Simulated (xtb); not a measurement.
The xtb input:
```
$ xtb mol.xyz --gfn 2 --opt vtight --json

# file mol.xyz
6

C     -0.60290119     0.01477309    -0.01361299
C      0.69306222     0.23631691    -0.07478334
Cl    -1.23616011    -1.67880265     0.02521456
H     -1.32707869     0.73592828     0.00936645
H      1.48437116    -0.53493223    -0.00455119
H      1.03087452     1.26361040     0.02099353
```

### Question
What does this run give for the dipole moment, total energy at the end of the optimisation, HOMO-LUMO gap?

### Answer

```
Quantity                                           Value
-------------------------------------------  -----------
dipole moment                                     1.51 D
total energy at the end of the optimisation  -10.3219 Eh
HOMO-LUMO gap                                    4.78 eV
```
